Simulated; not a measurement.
Values are calculated unless marked as measured or tabulated.
The astatine anion At-, [Rn], held by a Watson sphere: a shell of charge +1 at radius R that stands for the Madelung well of a crystal (potential energy -1/R inside, -1/r outside, in hartree with lengths in bohr). Level of theory: scalar-relativistic Kohn-Sham, LDA (Slater exchange, Perdew-Wang correlation), spin-polarised, spherical densities, point nucleus (a radial shooting solver on a logarithmic mesh with Libxc functionals). Response by self-consistent Sternheimer equations with the Hartree and adiabatic LDA kernel, the relativistic mass of each level held fixed and spin-orbit coupling left out. The sphere does not respond.

R (bohr),e(5d) (eV),e(6s) (eV),e(6p) (eV),<r> 6p (bohr),sum of <r^2> (bohr^2),X-ray form factor at sin(theta)/lambda = 0.1 1/angstrom,alpha (bohr^3)
3.63,-38.376,-18.720,-6.474,2.741,88.95,80.596,55.80
3.9,-38.157,-18.455,-6.221,2.763,89.92,80.566,59.25
4.26,-37.873,-18.124,-5.894,2.787,91.04,80.534,63.74
4.79,-37.471,-17.679,-5.444,2.813,92.35,80.501,69.94
5.6,-36.910,-17.085,-4.837,2.839,93.74,80.472,78.08
5.95,-36.691,-16.858,-4.605,2.847,94.16,80.465,81.04
5.99,-36.666,-16.833,-4.580,2.847,94.21,80.464,81.35

Timing: 7 timed runs behind this needed 0.45 to 0.58 s of wall time each (median 0.46 s), on one thread (processor not recorded).
